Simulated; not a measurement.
The numbers below are computed, except where a source is named.
K, configuration [Ar] 4s0.75 4p0.25 (fractional occupations, a model configuration). Level of theory: non-relativistic Kohn-Sham, PBEsol, spin-polarised, spherical densities, point nucleus; open shells are filled with parallel spins first (a radial shooting solver on a logarithmic mesh with Libxc functionals).

X-ray form factor f0, the Fourier transform of the density (f0(0) = 19):

| sin(theta)/lambda (1/angstrom) | f0 (electrons) |
|---|---|
| 0.05 | 18.183 |
| 0.1 | 16.726 |
| 0.15 | 15.241 |
| 0.2 | 13.725 |
| 0.25 | 12.265 |
| 0.3 | 10.974 |
| 0.4 | 9.056 |
| 0.5 | 7.875 |
| 0.6 | 7.102 |
| 0.8 | 5.928 |
| 1 | 4.824 |
| 1.25 | 3.604 |
| 1.5 | 2.703 |
| 2 | 1.739 |

Cost: the calculation behind this took 0.14 s of wall time on one thread (processor not recorded).
